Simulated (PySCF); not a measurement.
C₇H₁₁Pt, charge +1, singlet, geometry from GFN2-xTB (such geometries of metal compounds can be far from the true shape) (the multiplicity is a formal guess) (core potentials on Pt). Base run: PySCF with DF-SVWN5/def2-SV(P).

PySCF was given this input:
```python
from pyscf import gto, scf, dft

mol = gto.Mole()
mol.atom = '''
    Pt    0.18897806    0.28858769    0.06648995
    C    -0.09229954   -2.02693732    0.24863495
    C    -0.34393704   -1.36712633   -1.03817772
    C    -1.66776499   -0.74282498   -0.93263288
    C    -2.07078205   -0.85302891    0.37373166
    C    -1.09345188   -1.64866563    1.10667876
    H     0.71721334   -2.71085495    0.44497825
    H     0.14741562   -1.62608820   -1.97368318
    H    -2.21923815   -0.31707313   -1.75486836
    H    -2.99762258   -0.49683987    0.79173137
    H    -1.20868110   -1.95420321    2.13336588
    C     2.14858202    0.51393069    0.50083854
    H     2.51138901   -0.42968522    0.91353793
    H     2.14624269    1.28583831    1.28563800
    H     2.80267380    0.83013717   -0.30928058
    C     0.24439063    2.07033370   -0.87778736
    H    -0.12422779    2.72831107   -0.07187247
    H    -0.47061185    2.07416041   -1.70256880
    H     1.20673547    2.43236986   -1.23090979
'''
mol.basis = 'def2-sv(p)'
mol.ecp = {'Pt': 'def2-sv(p)'}
mol.charge = 1
mol.verbose = 4
mol.build()

mf = dft.RKS(mol)
mf.xc = 'lda,vwn'
mf = mf.density_fit(auxbasis='def2-universal-jkfit')
mf.kernel()
mf.analyze()
```

Each row names what was changed in the base input (with any setting that the change needs).

| change | ΔE vs base (mEh) | grid points | electrons on the grid | outcome |
|---|---|---|---|---|
| base | 0.000 | 231024 | 69.99999 | converged |
| grids.atom_grid = (99, 590) | -0.004 | 614808 | 70.00002 | converged |
| grids.atom_grid = (30, 110) | -0.147 | 46768 | 70.00113 | converged |
| grids.becke_scheme = stratmann | 0.000 | 231024 | 69.99999 | converged |
| small_rho_cutoff = 0 | 0.000 | 231024 | 69.99999 | converged |
| grids.level = 4 | -0.004 | 408080 | 70.00002 | converged |
| grids.level = 7 | -0.002 | 1256672 | 70.00000 | converged |
| grids.level = 5 | -0.003 | 611144 | 70.00001 | converged |
| grids.atom_grid = (150, 974) | -0.002 | 1537384 | 70.00000 | converged |
| grids.level = 0 | 79.323 | 17688 | 69.98671 | converged |
| grids.prune = dft.gen_grid.sg1_prune | - | - | - | input refused |

- grids.prune = dft.gen_grid.sg1_prune: ended with `IndexError: index 78 is out of bounds for axis 0 with size 19`
